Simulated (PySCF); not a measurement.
What settings do to a single point of [Yb(NC)2]+

The sound run of [Yb(NC)2]+ (singlet in the valence; each metal's 4f electrons, 13 of them, lie in its core potential, out of spins and levels) uses PySCF 2.14.0, RKS TPSS, Yb lcecp-1-SVP with ECP59, N def2-SVP, C def2-SVP; non-relativistic Hamiltonian with scalar-relativistic core potentials where named; density fitting; no spin-orbit coupling, grid (50, 194), threshold 1e-8 Eh and 55 cycles, at the relaxed geometry:

```xyz
5

Yb   -1.0846    0.0183    0.0000
N     0.0805   -0.0014    1.7121
C     0.7586   -0.0128    2.7119
N     0.0805   -0.0014   -1.7121
C     0.7586   -0.0128   -2.7119
```

There Yb1 has a Mulliken charge of 1.51 e and the dipole about the centre of mass is 7.01 D. Each run below changes one thing and starts from free metal ions and neutral atoms unless it says otherwise; with 55 cycles, smearing, a level shift and second-order steps follow where DIIS fails, and their cycles count. Energy shifts count from the sound run. On f atoms grids over 110 angular points are at least (60, 302).

| change | outcome | cycles | energy shift (eV) | largest force component (eV/Å) | charge on Yb1 (e) | dipole about the centre of mass (D) |
| --- | --- | --- | --- | --- | --- | --- |
| start from a density of up to 30 smeared cycles (not counted) | converged | 8 | 0.0000 | 0.00 | 1.51 | 7.01 |
| C5 put 0.5 Å from Yb1, limit 78 cycles | not converged | 78 | – | – | – | – |
| all coordinates × 1.12 | converged | 11 | 2.42 | 7.18 | 1.58 | 7.26 |
| grid (99, 590) | converged | 9 | 0.0006 | 0.01 | 1.51 | 7.01 |
| threshold 0.0001 | converged | 6 | 0.0001 | 0.01 | 1.51 | 7.02 |

Question: How does the run with this change end: charge changed by +1, spin kept, limit 71 cycles?

Answer: outcome refused.

Forces carry noise of the integration grid, about 0.01 to 0.03 eV/Å.

No frequency check is given that shows the relaxed geometry to be a minimum. An lcecp potential fixes the number of 4f electrons, so in runs with it no electron can move into or out of that shell.

Timing: 7 of the runs behind this (PySCF; inputs of 5 atoms; 1 unconverged or failed) lasted 5.7 s to 3.8 min of wall time each (median 16 s), on 2 threads of Intel Xeon Platinum 8259CL (Skylake/Cascade Lake). The hosts were shared with other jobs, which can slow a run.
